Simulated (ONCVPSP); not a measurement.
**How hard is this Cf (Z = 98) ONCV potential?**

* Element: Cf
* Generator: ONCVPSP 4.0.1
* Type: optimised norm-conserving Vanderbilt (ONCV)
* Functional: PBE
* Relativity: scalar-relativistic
* Frozen core: [Xe] 4f14 5d10
* Valence charge: 20
* Reference configuration: 5f10 6s2 6p6 7s2
* Partial waves: 6s+7s: rc 2.35 bohr, ncon 4, nbas 7, qcut 5.2 1/bohr, 2 projectors; 6p: rc 2.30 bohr, ncon 3, nbas 8, qcut 6.8 1/bohr, 1 projector; d scattering state at 0.05 Ha: rc 1.90 bohr, ncon 4, nbas 8, qcut 4.6 1/bohr, 1 projector; 5f: rc 1.05 bohr, ncon 4, nbas 9, qcut 12 1/bohr, 2 projectors, debl 1.5 Ha
* Local potential: polynomial inside 0.75 bohr (lpopt 5, dvloc0 0 Ha)
* Core correction: Teter function, fcfact 5.5, rcfact 1.45

Question: For each optimised wave give the share of its norm inside rc, the residual kinetic energy above qcut (Ha) and the cutoffs (Ha) for errors of 10, 1, 0.1 and 0.01 mHa per electron.

Answer:

| wave | norm inside rc | residual KE | 10 mHa | 1 mHa | 0.1 mHa | 0.01 mHa |
| --- | --- | --- | --- | --- | --- | --- |
| 6s | 0.982 | 3.0e-06 | 4.5 | 8.8 | 10.9 | 12.7 |
| 7s | 0.095 | 1.0e-05 | 2.8 | 8.7 | 11.3 | 14.3 |
| 6p | 0.873 | 3.3e-08 | 6.6 | 12.8 | 16.0 | 18.4 |
| d projector 1 | 0.247 | 1.8e-04 | 4.4 | 6.0 | 13.1 | 52.9 |
| 5f | 0.485 | 7.7e-04 | 58.8 | 70.4 | 226.6 | 320.7 |
| f projector 2 | 0.085 | 2.6e-04 | 52.5 | 65.6 | 77.9 | 167.5 |

The occupied waves need 70 Ha and 227 Ha for 1 and 0.1 mHa. Note: ghosts flagged at negative energy: s at -743.1 eV, p at -514.8 eV, d at -231.2 eV; GHOST(+) flagged for s at 5.1 eV. A true bound ghost makes a file unfit for plane-wave use.

Time and hardware: the ONCVPSP run behind this took 6.1 s (wall time) on one thread (processor not recorded).
